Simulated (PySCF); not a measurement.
Positional isomers: norbornane mercapto+boryl. Isolated molecules, 0 K electronic values unless said otherwise. One relaxed conformer stands for each flexible species; it need not be the lowest. Strings in code marks are SMILES.

Level of theory: ωB97X-D3(BJ)/def2-TZVP // PBE0-D3(BJ)/def2-SVP (PySCF). Excitations are Tamm–Dancoff values on a coarser integration grid. The basis has no diffuse functions, so Rydberg states are missing or too high.

| species | S1 oscillator strength | HOMO (eV) | T1 excitation (TDA) (eV) | S1–T1 gap (TDA) (eV) |
|---|---|---|---|---|
| `B[C@@]12CC[C@@H](C1)[C@@H](S)C2` | 0.001 | -9.12 | 5.17 | 0.48 |
| `B[C@]12CC[C@H](CC1)[C@@H]2S` | 0.001 | -9.19 | 5.05 | 0.37 |
| `C1[C@]2(S)CC[C@@](C1)(B)C2` | 0.000 | [?] | 5.15 | 0.46 |
| `[C@@H]12CC[C@@H]([C@H]([C@@H]1S)B)C2` | 0.002 | -9.12 | [?] | 0.41 |
| `B[C@@H]1[C@H]2CC[C@]1(S)CC2` | 0.001 | [?] | [?] | 0.39 |
| `B[C@@H]1[C@@H]2CC[C@H]1[C@H](S)C2` | 0.001 | [?] | 5.12 | 0.46 |
| `B[C@@H]1C[C@@]2(S)CC[C@@H]1C2` | 0.000 | -9.11 | [?] | [?] |
| `B[C@@H]1C[C@@H]2C[C@H]1[C@H](S)C2` | 0.003 | [?] | 5.14 | 0.46 |

Q: Some entries are withheld; supply them.

A: 
- `C1[C@]2(S)CC[C@@](C1)(B)C2`, HOMO (eV): -9.09
- `[C@@H]12CC[C@@H]([C@H]([C@@H]1S)B)C2`, T1 excitation (TDA) (eV): 5.11
- `B[C@@H]1[C@H]2CC[C@]1(S)CC2`, HOMO (eV): -9.07
- `B[C@@H]1[C@H]2CC[C@]1(S)CC2`, T1 excitation (TDA) (eV): 5.13
- `B[C@@H]1[C@@H]2CC[C@H]1[C@H](S)C2`, HOMO (eV): -9.13
- `B[C@@H]1C[C@@]2(S)CC[C@@H]1C2`, T1 excitation (TDA) (eV): 5.16
- `B[C@@H]1C[C@@]2(S)CC[C@@H]1C2`, S1–T1 gap (TDA) (eV): 0.47
- `B[C@@H]1C[C@@H]2C[C@H]1[C@H](S)C2`, HOMO (eV): -9.17
